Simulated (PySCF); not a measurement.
# How methods differ on the excitation energy of Rn⁺

Rn⁺ [Xe] 4f14 5d10 6s2 6p5 (2P) → Rn⁺ [Xe] 4f14 5d10 6s1 6p6 (2S), as a difference of total energies. Calculation: PySCF 2.14, in ANO-R2 (8s7p5d3f1g, 84 functions); scalar relativity by spin-free X2C-1e. Correlated levels: valence: [Xe] 4f14 5d10 frozen. The calculations carry no spin-orbit coupling.

| method | excitation energy (cm⁻¹) |
| --- | --- |
| UHF | 138220 |
| MP2 (valence) | 123940 |
| SCS-MP2 (valence) | 121990 |
| CCSD (valence) | 108760 |
| CCSD(T) (valence) | 103970 |

A first-order spin-orbit estimate (lowest level to lowest level, LS coupling) adds 1.104 eV.

The coupled-cluster amplitudes are large for the upper state (T1 above 0.03 or a double amplitude above 0.15), so a single reference is strained.
